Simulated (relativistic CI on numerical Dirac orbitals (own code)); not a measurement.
# Calculated levels, Ts⁶⁶⁺

Computed by Dirac-Coulomb-Breit CI, KLI orbitals optimised for each configuration, QED by a radiative potential, unscaled Slater integrals (own radial code, finite nucleus).

Configuration list (outside the closed core [Ar] 3d10): 4s2 4p6 4d10 4f5, 4s2 4p6 4d9 4f6, 4s2 4p6 4d10 4f4 5s, 4s2 4p5 4d10 4f6, 4s2 4p6 4d10 4f3 5s2, 4s2 4p6 4d10 4f4 5p, 4s2 4p6 4d10 4f3 5s 5p, 4s 4p6 4d10 4f6, 4s2 4p6 4d9 4f4 5s2, 4s2 4p6 4d10 4f3 5s 5d, 4s2 4p6 4d10 4f3 5p2, 4s2 4p5 4d10 4f4 5s2, 4p6 4d10 4f7. Levels of other configurations are missing.

The lowest level is 4s2 4p6 4d10 4f5 4G°_5/2, with 33 % of that term; Hund's rules for 4s2 4p6 4d10 4f5 give 6H° with J = 5/2, of which the calculation keeps J, while another term leads.

```tsv
No.	Configuration	Term	J	E (eV)	%	Next component (%)	Lifetime (s)
1	4s2 4p6 4d10 4f5	4G°	5/2	0.000	33	24 2F°	
2	4s2 4p6 4d10 4f5	4G°	7/2	48.718	41	33 6H°	4.77e-07
3	4s2 4p6 4d10 4f5	6H°	5/2	50.661	29	15 4G°	5.58e-07
4	4s2 4p6 4d10 4f5	4F°	3/2	51.849	39	26 6F°	9.18e-07
5	4s2 4p6 4d10 4f5	2L°	15/2	54.741	31	24 2K°	
6	4s2 4p6 4d10 4f5	4D°	1/2	54.890	37	35 2P°	1.15e-03
7	4s2 4p6 4d10 4f5	2H°	9/2	57.246	27	17 4I°	2.00e-04
8	4s2 4p6 4d10 4f5	2I°	11/2	58.905	23	18 4I°	3.67e-02
9	4s2 4p6 4d10 4f5	2K°	13/2	59.797	25	20 4L°	2.03e-03
10	4s2 4p6 4d10 4f5	2G°	7/2	63.477	24	14 4G°	1.92e-05
11	4s2 4p6 4d10 4f5	2H°	9/2	67.045	21	18 2G°	1.48e-04
12	4s2 4p6 4d10 4f5	2D°	5/2	69.500	21	20 2F°	6.65e-06
13	4s2 4p6 4d10 4f5	2H°	11/2	71.626	25	22 2I°	2.02e-04
14	4s2 4p6 4d10 4f5	4P°	3/2	72.602	25	22 2P°	3.37e-05
15	4s2 4p6 4d10 4f5	2F°	7/2	88.630	26	25 4D°	1.55e-05
16	4s2 4p6 4d10 4f5	6H°	9/2	101.632	44	23 4G°	2.71e-07
17	4s2 4p6 4d10 4f5	6F°	5/2	103.853	35	25 2F°	2.62e-07
18	4s2 4p6 4d10 4f5	4M°	15/2	104.502	36	32 4I°	5.41e-07
19	4s2 4p6 4d10 4f5	6F°	7/2	104.732	23	22 6H°	3.23e-07
20	4s2 4p6 4d10 4f5	4F°	3/2	105.806	43	30 6F°	3.91e-07
21	4s2 4p6 4d10 4f5	6H°	11/2	105.947	37	20 4K°	5.22e-07
22	4s2 4p6 4d10 4f5	6F°	1/2	105.982	47	44 2P°	3.71e-07
23	4s2 4p6 4d10 4f5	4M°	17/2	106.652	50	22 2L°	7.93e-07
24	4s2 4p6 4d10 4f5	4L°	13/2	106.920	29	24 6H°	5.87e-07
25	4s2 4p6 4d10 4f5	4F°	5/2	108.850	21	19 4P°	4.08e-07
26	4s2 4p6 4d10 4f5	4G°	7/2	110.658	36	18 4H°	7.46e-07
27	4s2 4p6 4d10 4f5	4I°	9/2	110.974	25	22 6F°	6.74e-07
28	4s2 4p6 4d10 4f5	2N°	21/2	111.131	46	37 2O°	
29	4s2 4p6 4d10 4f5	2N°	19/2	111.597	39	25 2M°	1.24e-03
30	4s2 4p6 4d10 4f5	4L°	15/2	111.661	45	22 4K°	1.20e-06
31	4s2 4p6 4d10 4f5	4P°	3/2	112.415	39	23 6P°	8.28e-07
32	4s2 4p6 4d10 4f5	2M°	17/2	112.525	53	28 2L°	4.13e-04
33	4s2 4p6 4d10 4f5	4H°	9/2	112.917	36	19 2H°	9.51e-07
34	4s2 4p6 4d10 4f5	4K°	13/2	113.113	27	25 2K°	1.07e-06
35	4s2 4p6 4d10 4f5	2H°	11/2	113.208	25	22 4I°	1.46e-06
36	4s2 4p6 4d10 4f5	2K°	13/2	114.475	32	24 4K°	1.85e-06
37	4s2 4p6 4d10 4f5	4I°	9/2	116.064	26	19 4F°	6.50e-07
38	4s2 4p6 4d10 4f5	4G°	11/2	116.354	27	22 6F°	6.73e-07
39	4s2 4p6 4d10 4f5	4G°	5/2	117.465	36	24 2F°	1.37e-06
40	4s2 4p6 4d10 4f5	2K°	15/2	118.065	41	25 2L°	2.91e-06
41	4s2 4p6 4d10 4f5	2F°	7/2	119.060	28	23 4F°	1.04e-06
42	4s2 4p6 4d10 4f5	2H°	11/2	120.408	31	24 2I°	1.05e-06
43	4s2 4p6 4d10 4f5	4G°	5/2	120.617	43	17 6P°	4.68e-07
44	4s2 4p6 4d10 4f5	4H°	7/2	121.880	35	34 2G°	1.64e-06
45	4s2 4p6 4d10 4f5	2D°	3/2	122.039	31	17 4F°	8.80e-07
```

Energies count from the lowest computed level; ° marks odd parity; lifetimes are radiative, by E1, M1, E2, M2 decay to levels of this space only; some are left blank where a channel outside the calculation adds to the decay or the decay crosses a small, uncertain gap.

The mean weight of the leading LS term, summed over parents, in these 45 levels is 33 %, and that of the leading jj configuration (from the same eigenvectors) 98 %, so jj coupling describes them better and the LS labels are nominal.

At this charge energies of transitions that change n are usually good to better than 1 %, and those within a shell (Δn = 0) to a few per cent.

LS names give the leading component of a level, which can be under half, so a name can repeat, a term be missing and a line seem to break the LS rules.

The run behind this needed 12 s on one thread (processor not recorded).
